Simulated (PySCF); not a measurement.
CrCp(SiH3)(CO)3, C8H8CrO3Si (singlet state).
SMILES: `[O+]#[C-]->[Cr+]1234([SiH3])(<-[C-]#[O+])(<-[C-]#[O+])<-[cH]5[cH]->1[cH]->2[cH-]->3[cH]->45`

The closed-shell ground state was solved at several levels (PySCF, density fitting, gas phase, non-relativistic). Geometry: PBE0-D3(BJ)/def2-SVP; no solvent, vibrations or thermal averaging.

| level | basis functions | HOMO (eV) | LUMO (eV) | gap (eV) | dipole (D) |
| --- | --- | --- | --- | --- | --- |
| B3LYP/pcSseg-1 (pcSseg-2 on Cr) | 324 | -6.71 | -1.17 | 5.54 | 4.10 |
| PBE0/def2-SVPD | 351 | -6.99 | -1.03 | 5.96 | 4.14 |
| PBE0/pcSseg-1 (pcSseg-2 on Cr) | 324 | -6.96 | -0.95 | 6.01 | 4.10 |

Question: What might PBE/pcSseg-1 (pcSseg-2 on Cr) (324 basis functions) give for the same quantities?

Answer: HOMO -5.70 eV, LUMO -1.99 eV, gap 3.71 eV, dipole 4.20 D.

Question: Over all these levels, which gives the widest orbital gap and which the narrowest?

Answer: PBE0/pcSseg-1 (pcSseg-2 on Cr) (global hybrid, 25 % exact exchange) has the widest, 6.01 eV, and PBE/pcSseg-1 (pcSseg-2 on Cr) (GGA) the narrowest, 3.71 eV. The two share the basis. From the narrowest to the widest the HOMO moves by -1.26 eV and the LUMO by +1.04 eV.

Question: In the pcSseg-1 (pcSseg-2 on Cr) basis, how does the gap go with the fixed share of exact exchange?

Answer: PBE (0 %) 3.71 eV; B3LYP (20 %) 5.54 eV; PBE0 (25 %) 6.01 eV. Each rise in the share widens the gap here.

Question: How far do the dipole and the HOMO energy spread over the levels?

Answer: The dipole runs from 4.10 to 4.20 D (mean 4.13 D) and the HOMO from -6.99 to -5.70 eV.

Wall time of the runs with 21 atoms in the input: B3LYP/pcSseg-1 Cr:pcSseg-2 NMR shielding, 80 s; PBE0/pcSseg-1 Cr:pcSseg-2 NMR shielding, 1.8 min; TDDFT PBE0/def2-SVPD, 2.2 min; PBE/pcSseg-1 Cr:pcSseg-2 NMR shielding, 2.4 min. They ran on 2 threads of Intel Xeon Platinum 8124M. This isn't a like-for-like benchmark. The hosts were shared, so the times are rough.
